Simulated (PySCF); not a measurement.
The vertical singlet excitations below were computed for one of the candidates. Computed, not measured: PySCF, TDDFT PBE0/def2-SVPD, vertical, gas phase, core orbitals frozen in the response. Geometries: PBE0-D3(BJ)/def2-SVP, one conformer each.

| state | ν̃ (cm⁻¹) | f | main configurations (H = HOMO, L = LUMO) |
| --- | --- | --- | --- |
| S1 | 50950 | 0.0012 | H-1→L (51%), H-1→L+1 (12%), H-2→L+3 (12%) |
| S2 | 51180 | 0.0001 | H-1→L (47%), H-2→L+3 (17%), H→L+3 (13%) |
| S3 | 51380 | 0.015 | H→L (55%), H-2→L (40%) |
| S4 | 52820 | 0.0085 | H-1→L+1 (35%), H-2→L+3 (20%), H→L+3 (17%) |
| S5 | 52870 | 0.0019 | H-1→L+3 (36%), H→L+1 (22%), H-2→L+1 (12%) |
| S6 | 54250 | 0.058 | H→L+1 (54%), H-2→L+2 (25%), H-1→L+3 (8%) |

Problem. Which candidate is it?
A. `C=C1CC(C#CC)C1`
B. `C[C@H]1[C@H]2C=C[C@@H]1C=C2`
C. `C=C(C)C(=O)OC`
D. `C1=CC2(C[C@@H]2C)C=C1`

Solution. A. Its S1, at 6.32 eV, is the highest among the candidates; the nearest of the others has S1 at 5.04 eV. S1 is HOMO-1→LUMO (51%), HOMO-1→LUMO+1 (12%), HOMO-2→LUMO+3 (12%). Löwdin shares by element: HOMO carbon 67% or more (atoms not listed hold the other 33%); LUMO carbon 67% or more (atoms not listed hold the other 33%). At the same level the other candidates give, for their lowest levels:
- `C[C@H]1CC12C=CC=C2`: 4.76 eV (f 0.053); 5.93 eV (f 0.187); 6.00 eV (f 0.016); 6.44 eV (f 0.010); 6.57 eV (f 0.012); T1 2.95 eV; HOMO -6.13, LUMO -0.62 eV
- `C=C(C)C(=O)OC`: 5.04 eV (f 0.000); 6.01 eV (f 0.222); 6.66 eV (f 0.139); 7.18 eV (f 0.000); 7.29 eV (f 0.002); T1 3.64 eV; HOMO -7.77, LUMO -1.25 eV
- `C[C@H]1[C@H]2C=C[C@@H]1C=C2`: 4.95 eV (f 0.000); 5.71 eV (f 0.011); 6.29 eV (f 0.018); 6.85 eV (f 0.120); 6.91 eV (f 0.021); HOMO -6.47, LUMO -0.39 eV
Triplets come from the Tamm–Dancoff approximation.

Timing: 4 timed runs behind this (TDDFT PBE0/def2-SVPD; inputs of 15 to 18 atoms) needed 62 s to 3.7 min of wall time each, on one thread of Arm Neoverse V1 (where recorded). Some hosts were shared with other jobs.
